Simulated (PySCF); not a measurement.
The geometry has D6h symmetry (within 0.05 Å) and had no frequency check at the DFT level, so a distortion to lower symmetry isn't ruled out.

Delta-SCF ions had no search for a lower state. Excitations are Tamm–Dancoff values on a coarser integration grid. The basis has no diffuse functions, so Rydberg states are missing or too high.

Z-matrix (Å, degrees):
```
C
H 1 1.0989
C 1 1.5484 2 115.24
H 3 1.0989 1 115.24 2 0.00
C 3 1.5483 4 115.24 1 -146.45
H 5 1.0989 3 115.24 4 0.00
C 5 1.5484 6 115.24 3 -146.45
H 7 1.0989 5 115.24 6 0.00
C 7 1.5484 8 115.24 5 -146.45
H 9 1.0989 7 115.24 8 0.00
C 9 1.5483 10 115.24 7 -146.45
H 11 1.0989 9 115.24 10 0.00
C 11 1.5550 12 121.47 9 106.78
H 13 1.0989 11 121.47 12 0.00
C 13 1.5483 14 115.24 11 106.78
H 15 1.0989 13 115.24 14 0.00
C 13 1.5484 14 115.24 15 146.45
H 17 1.0989 13 115.24 14 0.00
C 15 1.5484 16 115.24 13 -146.45
H 19 1.0989 15 115.24 16 0.00
C 19 1.5484 20 115.24 15 -146.45
H 21 1.0989 19 115.24 20 0.00
C 21 1.5483 22 115.24 19 -146.45
H 23 1.0989 21 115.24 22 0.00
```
Charge 0, spin multiplicity 1.

Question: Predict the total energy, S1 excitation (TDA), LUMO, vertical ionisation energy (Delta-SCF), dipole moment, S1–T1 gap (TDA), T1 excitation (TDA) and HOMO–LUMO gap from PySCF 2.14.0 with ωB97X-D3(BJ)/def2-SVP // PBE0-D3(BJ)/def2-SVP.

Answer: 
```
Quantity                                      Result
--------------------------------------  ------------
total energy                            -12633.03 eV
S1 excitation (TDA)                          7.59 eV
LUMO                                         3.20 eV
vertical ionisation energy (Delta-SCF)       8.81 eV
dipole moment                              0.000 e·Å
S1–T1 gap (TDA)                              0.27 eV
T1 excitation (TDA)                          7.32 eV
HOMO–LUMO gap                               12.22 eV
```
